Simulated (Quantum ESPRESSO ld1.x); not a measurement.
Species: Fm4+. Configuration: [Rn] 5f10. All-electron calculation, Dirac Kohn-Sham, exchange-only LDA, spin-unpolarised, spherical densities, point nucleus; open shells fill j = l - 1/2 first. Program: ld1.x of Quantum ESPRESSO 7.5.

Unscreened Slater integrals over Kohn-Sham orbitals (eV). Large and small components are both included. Empty in this configuration: 6d3/2.

\begin{tabular}{lr}
integral & value \\ \hline
F0(5f7/2,5f7/2) & 23.663 \\
F2(5f7/2,5f7/2) & 11.805 \\
F4(5f7/2,5f7/2) & 7.7322 \\
F6(5f7/2,5f7/2) & 5.6868 \\
F0(5f7/2,5f5/2) & 23.963 \\
F2(5f7/2,5f5/2) & 11.957 \\
F4(5f7/2,5f5/2) & 7.8355 \\
G2(5f7/2,5f5/2) & 11.937 \\
G4(5f7/2,5f5/2) & 7.8244 \\
G6(5f7/2,5f5/2) & 5.7568 \\
F0(5f7/2,6p3/2) & 17.862 \\
F2(5f7/2,6p3/2) & 7.5794 \\
G2(5f7/2,6p3/2) & 4.4990 \\
G4(5f7/2,6p3/2) & 3.4017 \\
F0(5f7/2,6p1/2) & 20.027 \\
G4(5f7/2,6p1/2) & 4.8633 \\
F0(5f7/2,6d3/2) & 14.371 \\
F2(5f7/2,6d3/2) & 4.8985 \\
G3(5f7/2,6d3/2) & 2.0329 \\
G5(5f7/2,6d3/2) & 1.5583 \\
F0(5f5/2,5f5/2) & 24.276 \\
F2(5f5/2,5f5/2) & 12.125 \\
F4(5f5/2,5f5/2) & 7.9518 \\
F0(5f5/2,6p3/2) & 17.973 \\
F2(5f5/2,6p3/2) & 7.4897 \\
G2(5f5/2,6p3/2) & 4.2819 \\
G4(5f5/2,6p3/2) & 3.2629 \\
F0(5f5/2,6p1/2) & 20.188 \\
G2(5f5/2,6p1/2) & 6.4372 \\
F0(5f5/2,6d3/2) & 14.426 \\
F2(5f5/2,6d3/2) & 4.7945 \\
G1(5f5/2,6d3/2) & 2.4006 \\
G3(5f5/2,6d3/2) & 1.9111 \\
F0(6p3/2,6p3/2) & 15.538 \\
F2(6p3/2,6p3/2) & 8.5439 \\
F0(6p3/2,6p1/2) & 16.644 \\
G2(6p3/2,6p1/2) & 8.3559 \\
F0(6p3/2,6d3/2) & 13.228 \\
F2(6p3/2,6d3/2) & 6.7741 \\
G1(6p3/2,6d3/2) & 8.0020 \\
G3(6p3/2,6d3/2) & 5.0365 \\
F0(6p1/2,6p1/2) & 18.172 \\
F0(6p1/2,6d3/2) & 13.795 \\
G1(6p1/2,6d3/2) & 6.1711 \\
F0(6d3/2,6d3/2) & 11.828 \\
F2(6d3/2,6d3/2) & 6.4314 \\
\end{tabular}

Timing: the run behind this took 0.92 s (wall time) on one thread of Intel Xeon at 2.6 GHz. The host was shared, so the time is rough.
